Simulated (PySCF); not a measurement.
**Steps of a relaxation of [Tl(OCH3)2]−**

[Tl(OCH3)2]− (singlet; a saddle point, relaxed within its symmetry). PySCF 2.14.0, RKS PBE, Tl def2-SVP with ECP60, O def2-SVP, C def2-SVP, H def2-SVP; non-relativistic Hamiltonian with scalar-relativistic core potentials where named; density fitting; no spin-orbit coupling. Origin of the start: template. Columns: position (Å) and force (eV/Å). Energies are counted from the last step; some of the 28 steps are shown. Forces carry noise of the integration grid, about 0.01 to 0.03 eV/Å.

Run from Python with OMP_NUM_THREADS=2. Where DIIS fails, smearing, a level shift and second-order steps follow.
It took 2.1 min on 2 threads of AMD EPYC 9B14 (Zen 4) (shared host), from the converged density of the start.

```xyz
11
step 0  E = 1.091 eV
Tl    0.0000    0.0000   -0.2739     0.00    0.00   -1.84
O     1.9781    0.0000    0.6114     2.02    0.00    0.91
C     3.2651    0.0000    1.1873    -3.01    0.00   -1.07
H     4.0165    0.0000    0.3977     1.15    0.00   -0.51
H     3.3868    0.8900    1.8048     0.65    0.78    0.79
H     3.3868   -0.8900    1.8048     0.65   -0.78    0.79
O    -1.9781    0.0000    0.6114    -2.02    0.00    0.91
C    -3.2651    0.0000    1.1873     3.01    0.00   -1.07
H    -4.0165    0.0000    0.3977    -1.15    0.00   -0.51
H    -3.3868   -0.8900    1.8048    -0.65   -0.78    0.79
H    -3.3868    0.8900    1.8048    -0.65    0.78    0.79
```

```xyz
11
step 9  E = 0.227 eV
Tl    0.0000    0.0000   -1.0591     0.00    0.00   -0.32
O     1.8837    0.0000    0.2028     0.02    0.00   -0.13
C     2.7502    0.0000    1.2296     0.32    0.00    0.21
H     3.8446    0.0000    0.9032     0.02    0.00    0.04
H     2.6969    0.8953    1.9316    -0.07    0.00    0.02
H     2.6969   -0.8953    1.9316    -0.07    0.00    0.02
O    -1.8837    0.0000    0.2028    -0.02    0.00   -0.13
C    -2.7502    0.0000    1.2296    -0.32    0.00    0.21
H    -3.8446    0.0000    0.9032    -0.02    0.00    0.04
H    -2.6969   -0.8953    1.9316     0.07    0.00    0.02
H    -2.6969    0.8953    1.9316     0.07    0.00    0.02
```

```xyz
11
step 18  E = 0.057 eV
Tl    0.0000    0.0000   -1.3505     0.00    0.00    0.08
O     1.9087    0.0000   -0.0441    -0.09    0.00   -0.06
C     2.3021    0.0000    1.2556     0.02    0.00    0.09
H     3.4314    0.0000    1.3766     0.10    0.00    0.00
H     1.9798    0.8963    1.8782    -0.07   -0.05   -0.03
H     1.9798   -0.8963    1.8782    -0.07    0.05   -0.03
O    -1.9087    0.0000   -0.0441     0.09    0.00   -0.07
C    -2.3021    0.0000    1.2556    -0.02    0.00    0.09
H    -3.4314    0.0000    1.3766    -0.10    0.00    0.00
H    -1.9798   -0.8963    1.8782     0.07    0.05   -0.03
H    -1.9798    0.8963    1.8782     0.07   -0.05   -0.03
```

Q: Where does the relaxation end?

A: It converges at step 27 in C2v:
```xyz
11
step 27  E = 0
Tl    0.0000   -0.0001   -1.5135
O     1.7956    0.0000   -0.0885
C     1.8740    0.0000    1.2742
H     2.9472    0.0002    1.6527
H     1.4034    0.8914    1.7939
H     1.4035   -0.8915    1.7937
O    -1.7956    0.0000   -0.0885
C    -1.8740    0.0000    1.2742
H    -2.9472    0.0002    1.6527
H    -1.4035   -0.8915    1.7937
H    -1.4034    0.8914    1.7939
```

Q: How did the contacts change?

A: 
| contact | start (Å) | end (Å) |
| --- | --- | --- |
| Tl1–O2 (OCH3) | 2.167 | 2.292 |
| Tl1–O7 (OCH3) | 2.167 | 2.292 |
